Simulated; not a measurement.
Molecule: C$_{4}$H$_{9}$O, net charge 0, doublet state. It need not be the lowest isomer of its formula. 
Coordinates optimised at B3LYP-D3(BJ)/def2-TZVP:
```
C
H 1 1.0945
H 1 1.0956 2 106.42
C 1 1.5238 2 110.19 3 119.52
H 4 1.0899 1 110.78 2 179.00
H 4 1.0912 5 108.36 1 -122.14
H 4 1.0927 5 107.69 6 -116.37
C 1 1.5311 2 108.13 3 -116.30
H 8 1.0999 1 108.08 2 -67.95
O 8 1.4375 9 103.11 1 118.43
H 10 0.9651 8 107.45 9 169.63
C 8 1.4838 9 109.66 10 118.18
H 12 1.0814 8 121.47 9 102.88
H 12 1.0816 13 118.86 8 174.41
```
Charge 0, spin multiplicity 2.

Quantity: atomisation energy (electronic, to ground-state atoms), in kcal/mol. Cores are frozen in the correlated levels unless marked. Open shells are spin-unrestricted. Spin-orbit coupling is left out. Non-relativistic unless marked X2C. The coupled-cluster limit lacks core correlation, which all-electron functionals hold. CBS marks a two-point X^-3 extrapolation of the correlation energy; Hartree-Fock from the larger set. The bracket is a focal-point correction in the basis named.

```
level                                                     program  atomisation energy (kcal/mol)  minus last row
-------------------------------------------------  --------------  -----------------------------  --------------
HF/cc-pVTZ                                                unnamed                          961.5          -329.8
PBE-D3(BJ)/def2-TZVPD                             unnamed + dftd3                         1320.0            28.7
r2SCAN-D3(BJ)/def2-TZVPD                          unnamed + dftd3                         1297.9             6.6
PBE0-D3(BJ)/def2-TZVPD                            unnamed + dftd3                         1300.8             9.5
PBE0/def2-QZVPP                                           unnamed                         1297.6             6.3
BHLYP-D4/def2-TZVPD                               unnamed + dftd4                         1258.8           -32.5
r2SCANh-D4/def2-TZVPD                             unnamed + dftd4                         1291.4             0.1
r2SCANh/def2-TZVPD                                        unnamed                         1289.9            -1.4
CAM-B3LYP-D3(BJ)/def2-TZVPD                       unnamed + dftd3                         1298.5             7.2
CAM-B3LYP/def2-TZVPD                                      unnamed                         1294.1             2.8
LC-wPBE-D3(BJ)/def2-TZVPD                         unnamed + dftd3                         1298.1             6.8
B2GP-PLYP-D4/def2-TZVPD                           unnamed + dftd4                         1275.1           -16.2
PBE-QIDH/def2-TZVPD                                       unnamed                         1284.0            -7.3
MP2/6-31G*                                                unnamed                         1191.4           -99.9
SCS-MP2/cc-pVTZ                                           unnamed                         1271.7           -19.6
CCSD/6-31G                                                unnamed                         1105.4          -185.9
CCSD(T)/6-31G                                             unnamed                         1111.3          -180.0
CCSD(T)/cc-pVTZ                                           unnamed                         1262.8           -28.5
X2C-CCSD(T)/cc-pVTZ-DK                                    unnamed                         1261.8           -29.5
RI-MP2/CBS(cc-pVTZ,cc-pVQZ)+[CCSD(T)-MP2]/cc-pVQZ         unnamed                         1291.9             0.6
CCSD(T)/CBS(cc-pVTZ,cc-pVQZ)                              unnamed                         1291.3             0.0
```
